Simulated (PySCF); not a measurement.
Metal–ligand bonds in Ta(F)4–Y. Isolated molecules, 0 K electronic values unless said otherwise. One relaxed conformer stands for each flexible species; it need not be the lowest. Multiplicities are imposed; where one is given, others were not computed. Strings in code marks are SMILES.

The HOMO from two functionals at the same geometries (PBE-D3(BJ)/def2-SVP), both in PySCF: PBE-D3(BJ)/def2-TZVP and TPSSh-D3(BJ)/def2-TZVP. 

```json
[
 {"species": "Y = OH ([Ta(F)4(OH)])", "PBE-D3(BJ)/def2-TZVP (eV)": "-9.32"},
 {"species": "Y = CH3", "PBE-D3(BJ)/def2-TZVP (eV)": "-8.29"},
 {"species": "Y = OCH3 ([Ta(F)4(OCH3)])", "PBE-D3(BJ)/def2-TZVP (eV)": "-8.49"}
]
```

Problem. What does TPSSh-D3(BJ)/def2-TZVP give for each?

Solution. 
- Y = OH ([Ta(F)4(OH)]): -10.16
- Y = CH3: -8.93
- Y = OCH3 ([Ta(F)4(OCH3)]): -9.27
Over these rows, drawn at random from the members with no instability flagged (it was tested for open shells, ions and some series alone), PBE minus TPSSh-D3(BJ): mean +0.76 eV, from +0.64 eV to +0.85 eV.
